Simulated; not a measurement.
Input (CCSD(T)/aug-cc-pVTZ):

Input:
```yaml
crystal:
  periodic: [false, false, false]
  atoms:
    - {symbol: B, position_ang: [-0.91474652, -0.10148148, -0.02466265]}
    - {symbol: N, position_ang: [0.52235394, -0.06411667, 0.01039311]}
    - {symbol: H, position_ang: [-1.26973164, 1.09815991, 0.00322334]}
    - {symbol: H, position_ang: [1.12003754, 0.76684294, 0.04962353]}
    - {symbol: H, position_ang: [1.06694913, -0.90877879, -0.00228534]}
basis:
  gaussian:
    orbitals: aug-cc-pVTZ
total_charge: -1
magnetization: {spin_polarized: false}
correlation: {method: ccsd_t, electrons: outside_noble_gas}
```

End of the output:

```
mean field: 0.38 GiB planned
mean field evaluation 1: about -2198.0688 eV, gradient 1.8e1 eV
mean field evaluation 2: about -2198.0692 eV, gradient 1.8e1 eV
mean field evaluation 4: about -2199.4543 eV, gradient 3.0e0 eV
mean field evaluation 8: about -2199.5058 eV, gradient 1.5e-1 eV
mean field evaluation 16: about -2199.2972 eV, gradient 7.0e0 eV
mean field evaluation 32: about -2194.3790 eV, gradient 4.9e-3 eV
mean field -2199.50675720 eV, -80.8303824477 hartree, gradient 2.0e-6 eV, S^2 0.000000; 0 other end points of the search recorded, 0 dependent functions left out; unrestricted orbitals would lower it
2 core orbitals not correlated
reference -2199.50675720 eV, -80.8303824477 hartree; 6, 6 occupied and 153, 153 virtual orbitals, 909 factors
second order -9.40801913 eV of doubles, -0.00000000 eV of singles
coupled cluster: 0.84 GiB planned
cycle   1  -9.61482886 eV  change   -2.1e-1 eV  update   8.1e-2
cycle   2  -9.87045733 eV  change   -2.6e-1 eV  update   3.0e-2
cycle   3  -9.94591942 eV  change   -7.5e-2 eV  update   2.1e-2
cycle   4  -9.94656812 eV  change   -6.5e-4 eV  update   1.0e-2
cycle   5  -9.94079342 eV  change    5.8e-3 eV  update   8.3e-3
cycle   6  -9.94284788 eV  change   -2.1e-3 eV  update   5.5e-3
cycle   7  -9.94453201 eV  change   -1.7e-3 eV  update   3.2e-3
cycle   8  -9.94403226 eV  change    5.0e-4 eV  update   1.5e-3
cycle   9  -9.94444030 eV  change   -4.1e-4 eV  update   6.8e-4
cycle  10  -9.94465911 eV  change   -2.2e-4 eV  update   3.2e-4
cycle  11  -9.94436434 eV  change    2.9e-4 eV  update   1.8e-4
cycle  12  -9.94443089 eV  change   -6.7e-5 eV  update   1.1e-4
cycle  13  -9.94440346 eV  change    2.7e-5 eV  update   5.4e-5
cycle  14  -9.94442561 eV  change   -2.2e-5 eV  update   2.6e-5
cycle  15  -9.94445026 eV  change   -2.5e-5 eV  update   1.4e-5
cycle  16  -9.94445109 eV  change   -8.3e-7 eV  update   6.0e-6
perturbative correction -0.45042973 eV, -0.0165529874 hartree
Total energy: -2209.90163802 eV, -81.2123872721 hartree
```
